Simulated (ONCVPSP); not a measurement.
## Plane-wave convergence, ONCV potential for N

```
Element                 : N (Z = 7)
Generator               : ONCVPSP 4.0.1
Type                    : optimised norm-conserving Vanderbilt (ONCV)
Functional              : PBEsol
Relativity              : scalar-relativistic
Frozen core             : [He]
Valence charge          : 5
Reference configuration : 2s1.5 2p3.5
Partial waves           : 2s: rc 0.95 bohr, ncon 3, nbas 6, qcut 8.1 1/bohr, 2 projectors, debl 3.2 Ha; 2p: rc 1.75 bohr, ncon 4, nbas 7, qcut 9.1 1/bohr, 2 projectors, debl 0.4 Ha; d scattering state at 0.28 Ha: rc 1.35 bohr, ncon 4, nbas 7, qcut 7.6 1/bohr, 2 projectors, debl 2.6 Ha
Local potential         : polynomial inside 0.90 bohr (lpopt 5, dvloc0 0 Ha)
Core correction         : Teter function, fcfact 1.5, rcfact 1.35
```

For each optimised wave give the share of its norm inside rc, the residual kinetic energy above qcut (Ha) and the cutoffs (Ha) for errors of 10, 1, 0.1 and 0.01 mHa per electron.

```csv
wave,norm inside rc,residual KE,10 mHa,1 mHa,0.1 mHa,0.01 mHa
2s,0.289,2.0e-04,18.4,27.1,46.7,106.4
s projector 2,0.067,1.8e-04,17.6,27.1,35.7,129.9
2p,0.708,1.3e-08,17.5,23.6,28.7,32.8
p projector 2,0.064,4.5e-09,12.0,19.3,25.4,30.4
d projector 1,0.004,4.1e-07,1.2,4.3,10.9,18.8
d projector 2,0.200,1.6e-04,14.9,23.1,30.2,56.3
```

The occupied waves need 27 Ha and 47 Ha for 1 and 0.1 mHa. Rows with under 1 % of the norm inside rc give no meaningful cutoff. 1 of 4 tests not solved or not reliable.

The ONCVPSP run behind this took 3.1 s (wall time) on one thread (processor not recorded).
